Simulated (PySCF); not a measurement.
C₄H₉BO₂ (SMILES CB1C[C@H](CO)O1), singlet, at a GFN2-xTB geometry, with bond 12-3 at 1.3 times its length; PBE0/STO-3G in PySCF.

Input for PySCF:
```python
from pyscf import gto, scf, dft

mol = gto.Mole()
mol.atom = '''
    C     2.89767737    0.66343032    0.25323009
    B     1.42353474    0.18783267   -0.02006234
    C     0.22904389    0.52413886   -1.02558385
    C    -0.43392485   -0.59702124   -0.19768611
    C    -1.66262613   -0.19346203    0.61246294
    O    -2.79302405   -0.01239695   -0.20203602
    O     0.71745616   -0.77765823    0.63561987
    H     3.34612797    0.13469948    1.08892452
    H     2.93309172    1.72883757    0.46981772
    H     3.52606954    0.50559648   -0.62061080
    H    -0.26921341    1.48746581   -0.93267690
    H     0.36860171    0.22382056   -2.39934867
    H    -0.63969279   -1.51490850   -0.75789737
    H    -1.91793102   -0.98584673    1.31954273
    H    -1.43132505    0.71995081    1.18114339
    H    -2.57767502    0.62984269   -0.88881476
'''
mol.basis = 'sto-3g'
mol.verbose = 4
mol.build()

mf = dft.RKS(mol)
mf.xc = 'pbe0'
mf.conv_tol = 1e-4
mf.kernel()
mf.analyze()
```

The log (banner, timings and long lists left out):

```
PySCF version 2.14.0

[INPUT] verbose = 4
[INPUT] num. atoms = 16
[INPUT] num. electrons = 54
[INPUT] charge = 0
[INPUT] spin (= nelec alpha-beta = 2S) = 0
[INPUT] symmetry False subgroup None
[INPUT] Mole.unit = angstrom
[INPUT] Symbol           X                Y                Z      unit          X                Y                Z       unit  Magmom
[INPUT]  1 C      2.897677370000   0.663430320000   0.253230090000 AA    5.475816626650   1.253701607533   0.478535516599 Bohr   0.0
[INPUT]  2 B      1.423534740000   0.187832670000  -0.020062340000 AA    2.690090787404   0.354952303546  -0.037912328018 Bohr   0.0
[INPUT]  3 C      0.229043890000   0.524138860000  -1.025583850000 AA    0.432830222605   0.990478896642  -1.938072594277 Bohr   0.0
[INPUT]  4 C     -0.433924850000  -0.597021240000  -0.197686110000 AA   -0.819999125143  -1.128206634148  -0.373572606531 Bohr   0.0
[INPUT]  5 C     -1.662626130000  -0.193462030000   0.612462940000 AA   -3.141908033246  -0.365590252202   1.157387218046 Bohr   0.0
[INPUT]  6 O     -2.793024050000  -0.012396950000  -0.202036020000 AA   -5.278050513824  -0.023426840280  -0.381792745097 Bohr   0.0
[INPUT]  7 O      0.717456160000  -0.777658230000   0.635619870000 AA    1.355795648782  -1.469561073214   1.201147473632 Bohr   0.0
[INPUT]  8 H      3.346127970000   0.134699480000   1.088924520000 AA    6.323265441047   0.254545126321   2.057769113123 Bohr   0.0
[INPUT]  9 H      2.933091720000   1.728837570000   0.469817720000 AA    5.542740049029   3.267029521159   0.887826819268 Bohr   0.0
[INPUT] 10 H      3.526069540000   0.505596480000  -0.620610800000 AA    6.663305726771   0.955438876744  -1.172784441947 Bohr   0.0
[INPUT] 11 H     -0.269213410000   1.487465810000  -0.932676900000 AA   -0.508739613960   2.810903000554  -1.762503903708 Bohr   0.0
[INPUT] 12 H      0.368601710000   0.223820560000  -2.399348670000 AA    0.696556280946   0.422959559447  -4.534111863639 Bohr   0.0
[INPUT] 13 H     -0.639692790000  -1.514908500000  -0.757897370000 AA   -1.208844176959  -2.862762168776  -1.432218459828 Bohr   0.0
[INPUT] 14 H     -1.917931020000  -0.985846730000   1.319542730000 AA   -3.624364353608  -1.862980320498   2.493574369361 Bohr   0.0
[INPUT] 15 H     -1.431325050000   0.719950810000   1.181143390000 AA   -2.704812339729   1.360509854059   2.232037520940 Bohr   0.0
[INPUT] 16 H     -2.577675020000   0.629842690000  -0.888814760000 AA   -4.871099825933   1.190230185659  -1.679616471871 Bohr   0.0

nuclear repulsion = 293.925250694135
number of shells = 30
number of NR pGTOs = 132
number of NR cGTOs = 44
basis = sto-3g
ecp = {}

******** <class 'pyscf.dft.rks.RKS'> ********
method = RKS
initial guess = minao
damping factor = 0
level_shift factor = 0
DIIS = <class 'pyscf.scf.diis.CDIIS'>
diis_start_cycle = 1
diis_space = 8
diis_damp = 0
SCF conv_tol = 0.0001
SCF conv_tol_grad = None
SCF max_cycles = 50
direct_scf = True
direct_scf_tol = 1e-13
XC library pyscf.dft.libxc version 7.1.2
    S. Lehtola, C. Steigemann, M. J. T. Oliveira, and M. A. L. Marques,  SoftwareX 7, 1–5 (2018)
XC functionals = pbe0
    C. Adamo and V. Barone,  J. Chem. Phys. 110, 6158 (1999)
    M. Ernzerhof and G. E. Scuseria,  J. Chem. Phys. 110, 5029 (1999)
radial grids:
    Treutler-Ahlrichs [JCP 102, 346 (1995); DOI:10.1063/1.469408] (M4) radial grids

becke partition: Becke, JCP 88, 2547 (1988); DOI:10.1063/1.454033
pruning grids: <function nwchem_prune>
grids dens level: 3
symmetrized grids: False
atomic radii adjust function: <function treutler_atomic_radii_adjust>
small_rho_cutoff = 0
Set gradient conv threshold to 0.01
Initial guess from minao.
tot grids = 186960
init E= -329.357843196861
  HOMO = -0.301529498485688  LUMO = -0.00411986459380964  gap/eV = 8.09293
cycle= 1 E= -328.359744127536  delta_E= 0.998  |g|= 0.64  |ddm|= 4.96
  HOMO = -0.0382128913444238  LUMO = 0.1446829837815  gap/eV = 4.97685
cycle= 2 E= -328.25327949763  delta_E= 0.106  |g|= 0.938  |ddm|= 1.93
  HOMO = -0.129647596220052  LUMO = 0.122847950077191  gap/eV = 6.87075
cycle= 3 E= -328.493909290819  delta_E= -0.241  |g|= 0.153  |ddm|= 1.14
  HOMO = -0.161674215029246  LUMO = 0.117830636586987  gap/eV = 7.60571
cycle= 4 E= -328.500957159604  delta_E= -0.00705  |g|= 0.0287  |ddm|= 0.227
  HOMO = -0.161010532833877  LUMO = 0.115550480041989  gap/eV = 7.52561
cycle= 5 E= -328.501197961602  delta_E= -0.000241  |g|= 0.00658  |ddm|= 0.0417
  HOMO = -0.159926732633095  LUMO = 0.116352873234832  gap/eV = 7.51795
cycle= 6 E= -328.501211720386  delta_E= -1.38e-05  |g|= 0.00099  |ddm|= 0.00995
  HOMO = -0.160074138471918  LUMO = 0.1166157388396  gap/eV = 7.52912
Extra cycle  E= -328.501211731729  delta_E= -1.13e-08  |g|= 0.000988  |ddm|= 0.00265
converged SCF energy = -328.501211731729
**** SCF Summaries ****
Total Energy =                        -328.501211731728745
Nuclear Repulsion Energy =             293.925250694135116
One-electron Energy =                -1031.600775011116639
Two-electron Energy =                  409.174312585252778
Two-electron Coulomb Energy =          455.320219838647802
DFT Exchange-Correlation Energy =      -46.145907253395031
HOMO-LUMO gap [eV] =                     7.529115059350169
**** MO energy ****
MO #1   energy= -19.0021537610972  occ= 2
MO #2   energy= -18.9381157602424  occ= 2
MO #3   energy= -10.1109045898165  occ= 2
MO #4   energy= -10.1033405542331  occ= 2
MO #5   energy= -10.0253943958555  occ= 2
MO #6   energy= -10.0110083567526  occ= 2
MO #7   energy= -6.5896854360396   occ= 2
MO #8   energy= -1.04103478643175  occ= 2
MO #9   energy= -0.994645801615229 occ= 2
MO #10  energy= -0.731331239208914 occ= 2
MO #11  energy= -0.676188019689446 occ= 2
MO #12  energy= -0.659560387855391 occ= 2
MO #13  energy= -0.572115495727648 occ= 2
MO #14  energy= -0.485640911471629 occ= 2
MO #15  energy= -0.440168906806731 occ= 2
MO #16  energy= -0.434637350620659 occ= 2
MO #17  energy= -0.407189373278072 occ= 2
MO #18  energy= -0.395259436909915 occ= 2
MO #19  energy= -0.371362289075355 occ= 2
MO #20  energy= -0.369731381432856 occ= 2
MO #21  energy= -0.332396358874508 occ= 2
MO #22  energy= -0.310571084286029 occ= 2
MO #23  energy= -0.269869473003084 occ= 2
MO #24  energy= -0.248809922817095 occ= 2
MO #25  energy= -0.228052978755297 occ= 2
MO #26  energy= -0.221596925888101 occ= 2
MO #27  energy= -0.160074138471918 occ= 2
MO #28  energy= 0.1166157388396    occ= 0
MO #29  energy= 0.252058714180502  occ= 0
MO #30  energy= 0.265915605235649  occ= 0
MO #31  energy= 0.357912967360896  occ= 0
MO #32  energy= 0.378421655216825  occ= 0
MO #33  energy= 0.408649842441924  occ= 0
MO #34  energy= 0.427615180090775  occ= 0
MO #35  energy= 0.446143683660046  occ= 0
 ** Mulliken pop on meta-lowdin orthogonal AOs  **
 ** Mulliken pop  **
 ** Mulliken atomic charges  **
charge of    0C =     -0.22864
charge of    1B =      0.11436
charge of    2C =     -0.15025
charge of    3C =      0.04537
charge of    4C =     -0.01609
charge of    5O =     -0.19575
charge of    6O =     -0.08395
charge of    7H =      0.05383
charge of    8H =      0.05807
charge of    9H =      0.05922
charge of   10H =      0.04202
charge of   11H =      0.01956
charge of   12H =      0.04909
charge of   13H =      0.05688
charge of   14H =      0.03255
charge of   15H =      0.14373
Dipole moment(X, Y, Z, Debye):  0.36878,  0.84867, -0.77867
```
